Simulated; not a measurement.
Input (wB97M-V/def2-TZVPD):

Input:
```yaml
crystal:
  periodic: [false, false, false]
  atoms:
    - {symbol: Si, position_ang: [0.00107769, -0.00268426, 0.49256016]}
    - {symbol: F, position_ang: [1.11248875, -0.75428203, -0.38966015]}
    - {symbol: F, position_ang: [-1.11416515, 0.75845754, -0.37654454]}
basis:
  gaussian:
    orbitals: def2-TZVPD
hamiltonian:
  xc: {name: wB97M-V}
magnetization: {spin_polarized: true, initial_magnetization: 2}
output: {forces: true}
```

Output:

```
Functional definition: wB97M-V
integrals: 0.05 GiB planned
678 factors; their error is unknown
integrals: 0.08 GiB planned
174 factors; integrals over basis functions are off by at most 2.2e-5 eV
mean field: 0.66 GiB planned
mean field evaluation 1: about -13309.0339 eV, gradient 2.8e1 eV
mean field evaluation 2: about -13308.3276 eV, gradient 3.5e1 eV
mean field evaluation 4: about -13311.6104 eV, gradient 6.1e-1 eV
mean field evaluation 8: about -13311.6338 eV, gradient 1.6e-2 eV
mean field evaluation 16: about -13311.6338 eV, gradient 2.1e-5 eV
mean field -13311.63383586 eV, -489.1935205185 hartree, gradient 1.9e-5 eV, S^2 2.001104; 0 other end points of the search recorded, 0 dependent functions left out
the calculation of the forces begins
reference -13311.63388896 eV, -489.1935224697 hartree; 17, 15 occupied and 106, 108 virtual orbitals, 678 factors
Total energy: -13311.63388896 eV, -489.1935224697 hartree
Atom 0 at     0.001078    -0.002684     0.492560 Å, force    -0.000072     0.000179    -0.032921 eV/Å
Atom 1 at     1.112489    -0.754282    -0.389660 Å, force    -0.053221     0.036092     0.016774 eV/Å
Atom 2 at    -1.114165     0.758458    -0.376545 Å, force     0.053293    -0.036271     0.016147 eV/Å
Dipole moment:     0.000557    -0.001388     0.254747 e Å
```

This is an excited triplet: at this geometry the singlet lies 3.07 eV lower at RI-MP2/CBS(aug-cc-pV(T+d)Z,aug-cc-pV(Q+d)Z)+[CCSD(T)-MP2]/aug-cc-pV(T+d)Z.
